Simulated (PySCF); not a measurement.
Constitutional and geometric isomers with formula C2H4N2O. Isolated molecules, 0 K electronic values unless said otherwise. One relaxed conformer stands for each flexible species; it need not be the lowest. Strings in code marks are SMILES.

Calculation: PySCF with PBE-D3(BJ)/def2-TZVP. Excitations are Tamm–Dancoff values on a coarser integration grid. The basis has no diffuse functions, so Rydberg states are missing or too high.

```tsv
species	HOMO–LUMO gap (eV)	S1–T1 gap (TDA) (eV)	T1 excitation (TDA) (eV)	LUMO (eV)
`N(C=O)/C=N/[H]` (N–C–N–C torsion 0°, C–N–C–O torsion 0°)	3.87	…	3.60	-1.94
`[H]/N=C/O/C=N/[H]` (N–C–O–C torsion -32°, C–O–C–N torsion -32°)	…	…	4.25	-1.59
`[H]/N=C1/NCO1`	5.91	0.81	…	-0.03
`O/C=N/C=N\[H]` (N–C–N–C torsion 180°, N–C–O–H torsion 0°)	4.21	0.58	3.88	-2.19
```

Question: Fill in the missing entries.

Answer: 
- `N(C=O)/C=N/[H]` (N–C–N–C torsion 0°, C–N–C–O torsion 0°), S1–T1 gap (TDA) (eV): 0.47
- `[H]/N=C/O/C=N/[H]` (N–C–O–C torsion -32°, C–O–C–N torsion -32°), HOMO–LUMO gap (eV): 4.61
- `[H]/N=C/O/C=N/[H]` (N–C–O–C torsion -32°, C–O–C–N torsion -32°), S1–T1 gap (TDA) (eV): 0.65
- `[H]/N=C1/NCO1`, T1 excitation (TDA) (eV): 5.36
